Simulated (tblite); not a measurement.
C₄H₁₃OPSi₂.
SMILES with atom numbers: `[OH:1][CH2:2][P:3]1[CH2:4][C@@H:5]([SiH3:6])[C@@H:7]1[SiH3:8]` (hydrogens: H9 on O1; H10, H11 on C2; H12, H13 on C4; H14 on C5; H15, H16, H17 on Si6; H18 on C7; H19, H20, H21 on Si8)

Geometry (GFN2-xTB, Å), atoms numbered from 1 in this order:
```xyz
21
C4H13OPSi2 angstrom
O      2.3489   -0.8748    1.8132
C      1.5643   -1.5086    0.8323
P      1.4597   -0.4421   -0.7156
C     -0.1677   -1.0832   -1.3868
C     -0.9735    0.0789   -0.7728
Si    -2.3825   -0.4219    0.4002
C      0.2056    0.8150   -0.0915
Si     0.4990    2.5962   -0.6783
H      3.2407   -0.7520    1.4682
H      0.5739   -1.6488    1.2734
H      1.9758   -2.4944    0.5647
H     -0.4228   -2.0771   -1.0159
H     -0.1931   -1.1101   -2.4772
H     -1.3964    0.6966   -1.5726
H     -3.3848   -1.1706   -0.3603
H     -2.9581    0.7916    0.9790
H     -1.8540   -1.2780    1.4662
H      0.1668    0.7834    1.0005
H      1.6799    3.1366   -0.0057
H     -0.6914    3.3869   -0.3536
H      0.7009    2.5933   -2.1292
```

Computed with GFN2-xTB (tblite): harmonic, unscaled wavenumbers at the GFN2-xTB geometry, gas phase. Against measured fundamentals such values can be off by several per cent, at times by over 20. Modes of hydrogen on silicon can be 10 to 20 % off. One conformer, not necessarily the lowest.

Harmonic wavenumbers (cm⁻¹): 39.8, 50.7, 93.7, 94.8, 105.3, 146.7, 193.5, 207.4, 235.2, 305.1, 316.0, 361.2, 467.9, 504.5, 519.8, 547.2, 578.8, 672.4, 700.4, 717.2, 737.5, 764.6, 766.8, 779.1, 787.8, 793.0, 798.6, 824.8, 855.9, 869.7, 1036.8, 1043.9, 1058.8, 1061.5, 1076.9, 1107.4, 1133.6, 1177.9, 1243.0, 1250.8, 1264.7, 1306.3, 1436.4, 1454.8, 2245.4, 2248.7, 2255.5, 2263.7, 2274.2, 2278.4, 2842.8, 2904.7, 2922.0, 2948.1, 2954.7, 2973.3, 3535.6.

A = 1147, B = 962.3, C = 684.4 MHz; mass 164.024 u (most abundant isotopes); point group C1, symmetry number 1.

Question: What is the zero-point energy?

Answer: ½Σν̃ = 33068 cm⁻¹ = 94.55 kcal/mol.

Question: Give the ideal-gas entropy at 298.15 K and 1 bar in the rigid-rotor, harmonic-oscillator model (classical rotation).

Answer: Translation 41.22, rotation 30.43, vibration 39.98: S = 111.6 cal/(mol K).

Question: And Cp and H(298.15 K) − H(0)?

Answer: Cp = 48.27 cal/(mol K), of which vibrations give 40.33 (their classical limit is 57 R = 113.3); H(298.15 K) − H(0) = 8.52 kcal/mol without the zero-point energy, 6.15 from vibrations.

Question: How do the functions run with temperature in this model?

Answer: 
| T (K) | S (cal/(mol K)) | Cp (cal/(mol K)) | H − H(0) (kcal/mol) | G − H(0) (kcal/mol) | ln q(vib) |
| --- | --- | --- | --- | --- | --- |
| 50 | 62.4 | 15.7 | 0.56 | -2.56 | 0.86 |
| 100 | 75.6 | 22.8 | 1.53 | -6.03 | 2.64 |
| 373.15 | 123.4 | 57.1 | 12.49 | -33.58 | 12.33 |
| 500 | 141.9 | 69.1 | 20.53 | -50.43 | 16.63 |
| 750 | 173.2 | 85.0 | 39.97 | -89.95 | 24.61 |
| 1000 | 199.2 | 95.1 | 62.57 | -136.60 | 31.84 |

q(vib) and H(0) count from the zero-point level.

Question: What must be added to the electronic energy to get the Gibbs energy at 298.15 K and 1 bar?

Answer: ZPE + [H(298.15 K) − H(0)] − T·S = 94.55 + 8.52 − 33.28 = 69.79 kcal/mol.

Question: Which modes carry the vibrational entropy at 298.15 K?

Answer: 39.8 cm⁻¹: 5.27; 50.7 cm⁻¹: 4.79; 93.7 cm⁻¹: 3.58; 94.8 cm⁻¹: 3.56; 105.3 cm⁻¹: 3.35; 146.7 cm⁻¹: 2.71 cal/(mol K); the other 51 give 16.71 together.

Hindered rotation and anharmonicity are outside this model. Other conformers, if any are populated, would add a mixing term that is left out. The structure is chiral; the term R ln 2 for an equal mix with its mirror image is left out.

The GFN2-xTB harmonic vibrations run behind this (21 atoms in its input) took 1.1 s (wall time) on one thread of AMD EPYC 9R14. The host was shared with other jobs.
